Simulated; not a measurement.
Question: All-electron atom: Fm14+ in [Hg] 5f5 6p1 (the NIST ground configuration). All-electron calculation, non-relativistic Kohn-Sham, LB94 model potential, spin-polarised, spherical densities, point nucleus; open shells are filled with parallel spins first (spin-orbit coupling, left out, can overturn this in heavy ions); relativity is left out, which matters for an element this heavy. Program: a radial shooting solver on a logarithmic mesh with Libxc functionals. Some entries of the table are withheld. Estimate them.

| orbital | occ. | eigenvalue (eV) | <r^2> (bohr^2) | r(max) (bohr) |
|---|---|---|---|---|
| 1s up | 1 | -119985.2 | 0.0003046 | 0.01004 |
| 1s down | 1 | -119985.2 | 0.0003046 | 0.01004 |
| 2s down | 1 | -21411.77 | 0.004645 | 0.05415 |
| 2s up | 1 | -21411.75 | 0.004645 | 0.05415 |
| 2p up | 3 | -20792.57 | 0.003401 | 0.04185 |
| 2p down | 3 | -20792.54 | 0.003401 | 0.04185 |
| 3s up | 1 | -5759.065 | 0.02760 | 0.1456 |
| 3s down | 1 | -5758.317 | 0.02760 | 0.1456 |
| 3p up | 3 | -5448.169 | 0.02506 | 0.1361 |
| 3p down | 3 | -5447.527 | 0.02506 | 0.1361 |
| 3d up | 5 | -4864.813 | 0.01880 | 0.1057 |
| 3d down | 5 | -4864.453 | 0.01880 | 0.1056 |
| 4s up | 1 | -1721.856 | 0.1204 | 0.3143 |
| 4s down | 1 | -1721.608 | 0.1204 | 0.3144 |
| 4p up | 3 | -1573.337 | 0.1196 | 0.3102 |
| 4p down | 3 | -1573.041 | 0.1197 | 0.3103 |
| 4d up | 5 | -1294.840 | 0.1160 | 0.2965 |
| 4d down | 5 | -1294.406 | 0.1161 | 0.2966 |
| 4f up | 7 | -906.0321 | 0.1032 | 0.2465 |
| 4f down | 7 | -905.2969 | 0.1033 | 0.2466 |
| 5s up | 1 | -582.2502 | 0.4738 | 0.6276 |
| 5s down | 1 | -580.6046 | 0.4725 | 0.6269 |
| 5p up | 3 | -520.7948 | 0.5043 | 0.6414 |
| 5p down | 3 | -519.0512 | 0.5028 | 0.6406 |
| 5d up | 5 | -410.5846 | 0.5815 | 0.6728 |
| 5d down | 5 | -408.6609 | 0.5793 | 0.6718 |
| 5f up | 5 | (1) | (2) | (3) |
| 5f down | 0 | (4) | (5) | (6) |
| 6s up | 1 | -266.2134 | 1.683 | 1.211 |
| 6s down | 1 | -263.5602 | 1.683 | 1.209 |
| 6p up | 1 | -242.3150 | 1.857 | 1.269 |
| 6p down | 0 | -239.6639 | 1.860 | 1.267 |

Answer: 
(1) 5f up eigenvalue (eV): -273.8732
(2) 5f up <r^2> (bohr^2): 0.7908
(3) 5f up r(max) (bohr): 0.7448
(4) 5f down eigenvalue (eV): -271.6782
(5) 5f down <r^2> (bohr^2): 0.7861
(6) 5f down r(max) (bohr): 0.7431

Timing: the run behind this took 0.31 s of wall time on one thread (processor not recorded).
